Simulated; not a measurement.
# Which is lower?

The two ends of one reaction step of C2H7GaO, singlet (PBE0-D4/def2-TZVP).

A:

Ga1  (0.779, 1.919, 0.862)
O2  (0.888, 0.181, 0.484)
C3  (0.245, -0.419, -0.614)
C4  (-0.847, -1.360, -0.154)
H5  (-0.179, 0.334, -1.296)
H6  (1.553, 2.338, 2.144)
H7  (-0.064, 2.783, -0.134)
H8  (0.996, -0.978, -1.187)
H9  (-0.438, -2.109, 0.528)
H10  (-1.633, -0.813, 0.374)
H11  (-1.299, -1.875, -1.005)
(Å)

B:

| atom | x (Å) | y (Å) | z (Å) |
| --- | --- | --- | --- |
| Ga1 | 0.6302 | 2.2506 | 0.2255 |
| O2 | 0.3212 | 0.1625 | 0.5989 |
| C3 | -0.2305 | -0.5464 | -0.2182 |
| C4 | -0.4660 | -1.9905 | -0.0063 |
| H5 | -0.0580 | 2.1944 | -1.2062 |
| H6 | -0.2088 | 2.8250 | 1.4270 |
| H7 | 2.2028 | 2.2651 | 0.2900 |
| H8 | -0.5757 | -0.1001 | -1.1668 |
| H9 | 0.0106 | -2.5507 | -0.8173 |
| H10 | -0.0864 | -2.3191 | 0.9592 |
| H11 | -1.5393 | -2.1910 | -0.0858 |

Program: an electronic-structure code. Basis: def2-TZVPP. Cores are frozen in the correlated methods. Filled d shells of the heavier atoms are correlated. The def2 sets are not built for correlating such inner shells, so the correlated values are less sure here. B3LYP uses VWN-RPA correlation.

**Question.** Which structure is lower at CCSD(T), and by how much? (To be estimated.)

**Answer.** The calculation gives: A, by 0.845 eV (electronic energy, against the other). By their contacts, A is C₂H₇GaO ([CH3][CH2][O][GaH2]) and B is C₂H₇GaO ([CH3][CH][O][GaH3]).

All methods give the same order:

```json
{"method": "SPW92", "E(B) − E(A) (eV)": "0.937"}
{"method": "PBE-D4", "E(B) − E(A) (eV)": "0.831"}
{"method": "BLYP-D4", "E(B) − E(A) (eV)": "0.757"}
{"method": "r2SCAN-D4", "E(B) − E(A) (eV)": "0.830"}
{"method": "B97M-V", "E(B) − E(A) (eV)": "0.711"}
{"method": "PBE0-D4", "E(B) − E(A) (eV)": "0.887"}
{"method": "B3LYP-D4", "E(B) − E(A) (eV)": "0.809"}
{"method": "r2SCAN0-D4", "E(B) − E(A) (eV)": "0.882"}
{"method": "BHLYP-D4", "E(B) − E(A) (eV)": "0.850"}
{"method": "CAM-B3LYP-D4", "E(B) − E(A) (eV)": "0.846"}
{"method": "wB97X-V", "E(B) − E(A) (eV)": "0.863"}
{"method": "wB97M-V", "E(B) − E(A) (eV)": "0.821"}
{"method": "B2PLYP", "E(B) − E(A) (eV)": "0.843"}
{"method": "PBE-QIDH", "E(B) − E(A) (eV)": "0.941"}
{"method": "RPA on PBE", "E(B) − E(A) (eV)": "0.824"}
{"method": "HF", "E(B) − E(A) (eV)": "0.696"}
{"method": "MP2", "E(B) − E(A) (eV)": "0.949"}
{"method": "CCSD", "E(B) − E(A) (eV)": "0.857"}
{"method": "CCSD(T)", "E(B) − E(A) (eV)": "0.845"}
```

The T1 diagnostic stays at or below 0.015.

Labels in which every atom is bracketed show which atoms are joined, not bond orders.

For scale, one of the runs: CCSD(T)/def2-TZVPP, 239 basis functions, launched by `dft run in.yaml --threads 4 --pin off --events-out ev --progress --plain --max-ram 9574MiB`. The run took 2.6 min on 4 CPU threads of an Arm Neoverse V1 (shared host), with 4.7 GiB of host memory at its peak.
